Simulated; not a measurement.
Species: Es I. Configuration: [Rn] 5f10 7s2 7p1 (not the ground configuration). Calculated with a radial shooting solver on a logarithmic mesh with Libxc functionals: scalar-relativistic Kohn-Sham, BLYP, spin-polarised, spherical densities, finite nucleus; open shells are filled with parallel spins first (spin-orbit coupling, left out, can overturn this in heavy ions); Fermi nuclear charge, rms radius 5.85 fm (estimated from 0.836 A^(1/3) + 0.57 fm).

Normalised radial functions P(r) = r R(r), r in bohr:

r,5f up,7s down,7p down
0.001168,0.0000,0.0306,0.0009
0.001635,0.0000,0.0363,0.0016
0.002269,0.0000,0.0418,0.0026
0.003176,0.0000,0.0461,0.0044
0.004444,0.0000,0.0477,0.0073
0.006169,0.0000,0.0440,0.0116
0.008633,0.0001,0.0319,0.0181
0.01208,0.0004,0.0091,0.0268
0.01677,0.0014,-0.0225,0.0363
0.02347,0.0043,-0.0557,0.0433
0.03284,0.0128,-0.0700,0.0401
0.04558,0.0348,-0.0420,0.0187
0.06379,0.0879,0.0317,-0.0221
0.08926,0.1944,0.0953,-0.0573
0.1239,0.3548,0.0579,-0.0428
0.1734,0.5139,-0.0795,0.0327
0.2426,0.5053,-0.1246,0.0831
0.3368,0.1810,0.0479,0.0107
0.4713,-0.4106,0.1905,-0.1089
0.6543,-0.9085,0.0034,-0.0743
0.9156,-1.0225,-0.2756,0.1100
1.281,-0.7845,-0.1882,0.2024
1.779,-0.4579,0.2172,0.0703
2.489,-0.2034,0.5644,-0.1998
3.483,-0.0683,0.5849,-0.4192
4.835,-0.0167,0.3676,-0.4647
6.765,-0.0024,0.1393,-0.3488
9.467,-0.0002,0.0290,-0.1762
13.14,0.0000,0.0030,-0.0577
18.39,0.0000,0.0001,-0.0105

5f up: eigenvalue -12.463 eV, 1 radial node at r = 0.377 bohr, <r> = 1.10 bohr, 90 % of the charge inside 1.74 bohr. 7s down: eigenvalue -5.774 eV, 6 radial nodes at r = 0.0134, 0.0561, 0.144, 0.314, 0.657, 1.51 bohr, <r> = 3.50 bohr, 90 % of the charge inside 5.14 bohr. 7p down (empty): eigenvalue -1.543 eV, 5 radial nodes at r = 0.0539, 0.153, 0.346, 0.758, 1.96 bohr, <r> = 5.50 bohr, 90 % of the charge inside 8.34 bohr.

Timing: the calculation behind this took 0.47 s of wall time on one thread of Arm Neoverse N1. The host was shared, so the time is rough.
